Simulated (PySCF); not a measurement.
Isomers of C3H12AlAs. Theory: PBE0-D3(BJ)/def2-SVP geometry optimisation, gas phase (PySCF). Energies are electronic, without zero-point or thermal terms, for one conformer each. No frequencies were run at this level. Point groups hold within 0.08 Å.

**Question.** Rank from lowest to highest electronic energy at this level (kcal/mol).
A. `[CH3:1][CH:2]([CH3:3])[AlH2-:4][AsH3+:5]` with C1–C2–Al4–As5 -64°
B. `[CH3:1][CH2:2][CH2:3][AsH2+:4][AlH3-:5]` with C1–C2–C3–As4 -64°, C2–C3–As4–Al5 69°
C. `[CH3:1][CH:2]([CH3:3])[AsH2+:4][AlH3-:5]` with C1–C2–As4–Al5 -57°
D. `[CH3:1][CH2:2][CH2:3][AlH2-:4][AsH3+:5]` with C1–C2–C3–Al4 -61°, C2–C3–Al4–As5 83°

**Answer.** C (0.0), D (0.5), B (0.8), A (2.1).

Neighbours under 2.5 kcal/mol apart (CC(C)[AsH2+][AlH3-] and CC[CH2][AlH2-][AsH3+]; CC[CH2][AlH2-][AsH3+] and CCC[AsH2+][AlH3-]; CCC[AsH2+][AlH3-] and C[CH](C)[AlH2-][AsH3+]) can change places with a better method, another conformer or zero-point energy.

| SMILES | E (Eh) | E rel (kcal/mol) | dipole (D) | point group | A, B, C (MHz) |
| --- | --- | --- | --- | --- | --- |
| CC(C)[AsH2+][AlH3-] | -2598.85512 | 0.0 | 5.15 | C1 | 4176, 1330, 1092 |
| CC[CH2][AlH2-][AsH3+] | -2598.85433 | 0.5 | 3.59 | C1 | 3226, 1154, 926.0 |
| CCC[AsH2+][AlH3-] | -2598.85386 | 0.8 | 5.03 | C1 | 2841, 1550, 1082 |
| C[CH](C)[AlH2-][AsH3+] | -2598.85172 | 2.1 | 3.48 | – | 3230, 1155, 1072 |

**Question.** How do the relative energies change in single points at PBE0/pcSseg-1 (no added dispersion term) on the same geometries?

**Answer.** 
```
                SMILES  PBE0-D3(BJ)/def2-SVP (kcal/mol)  PBE0/pcSseg-1 (kcal/mol)  shift
   CC(C)[AsH2+][AlH3-]                              0.0                       0.0    0.0
 CC[CH2][AlH2-][AsH3+]                              0.5                       0.3   -0.2
     CCC[AsH2+][AlH3-]                              0.8                       0.9   +0.1
C[CH](C)[AlH2-][AsH3+]                              2.1                       2.0   -0.1
```

Each column counts from its own lowest isomer. The order is unchanged; the largest shift is 0.2 kcal/mol.

Wall times with 17 atoms in the input: PBE0/pcSseg-1 NMR shielding (4 runs), 23 to 48 s each; PBE0-D3(BJ)/def2-SVP geometry optimisation (4 runs), 2.6 to 3.2 min each. They ran on one thread of Arm Neoverse N1 or Arm Neoverse V2 (where recorded). Each time covers all that its run computed. Some hosts were shared, so the times are rough.
